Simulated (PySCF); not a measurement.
Here is a job for PySCF.
```python
from pyscf import gto, scf

mol = gto.Mole()
mol.atom = '''
    Si    0.00964820    2.16625247   -0.11292371
    N     0.03368939    0.46048960    0.10864243
    C    -1.24680180   -0.20758598    0.29880046
    C    -1.61127327   -1.23758448   -0.77067950
    C    -1.40986252   -0.80166207    1.70439986
    C     1.26802003   -0.25931968   -0.16572697
    C     1.42896375   -0.66552917   -1.63780508
    C     1.53443434   -1.45484154    0.74769233
    H     1.35141536    2.65930406    0.19228445
    H    -0.97309284    2.72043425    0.82002850
    H    -0.35783668    2.58710710   -1.47735882
    H    -1.99093873    0.59327979    0.21832880
    H    -0.99759884   -2.13088847   -0.69540584
    H    -2.65060839   -1.53269075   -0.63972578
    H    -1.49798871   -0.80844555   -1.76287201
    H    -0.89813748   -1.75257544    1.81011435
    H    -2.46668405   -0.96249847    1.90740423
    H    -1.01819018   -0.10606484    2.44218608
    H     2.06120301    0.47044616    0.03842959
    H     0.82065373   -1.52822017   -1.89047204
    H     1.14652456    0.16452664   -2.28061352
    H     2.46958356   -0.91581266   -1.83351432
    H     1.43041294   -1.16733728    1.79012338
    H     2.55435047   -1.79890332    0.58636856
    H     0.86514852   -2.28348513    0.53504263
'''
mol.basis = 'sto-3g'
mol.charge = 1
mol.spin = 1
mol.verbose = 4
mol.build()

mf = scf.UHF(mol)
mf.kernel()
```

Q: What does this run give for the total energy, HOMO energy, nuclear repulsion energy, Mulliken (on the basis functions themselves) charges in atom order, <S^2>, number of basis functions?

A: 
```
Quantity                                                                                                                                                                                                                                                                                                              Result
------------------------------------------------------------------  --------------------------------------------------------------------------------------------------------------------------------------------------------------------------------------------------------------------------------------------------------
total energy                                                                                                                                                                                                                                                                                                    -573.5578 Eh
HOMO energy                                                                                                                                                                                                                                                                                                        -16.05 eV
nuclear repulsion energy                                                                                                                                                                                                                                                                                         508.4289 Eh
Mulliken (on the basis functions themselves) charges in atom order  Si1 0.83, N2 -0.22, C3 0.04, C4 -0.18, C5 -0.18, C6 0.04, C7 -0.18, C8 -0.18, H9 -0.10, H10 -0.09, H11 -0.08, H12 0.09, H13 0.09, H14 0.11, H15 0.08, H16 0.09, H17 0.11, H18 0.08, H19 0.10, H20 0.09, H21 0.08, H22 0.11, H23 0.08, H24 0.10, H25 0.08
<S^2>                                                                                                                                                                                                                                                                                                                  0.764
number of basis functions                                                                                                                                                                                                                                                                                                 61
```

These values belong to the state on which the SCF converged, which isn't shown to be the lowest.
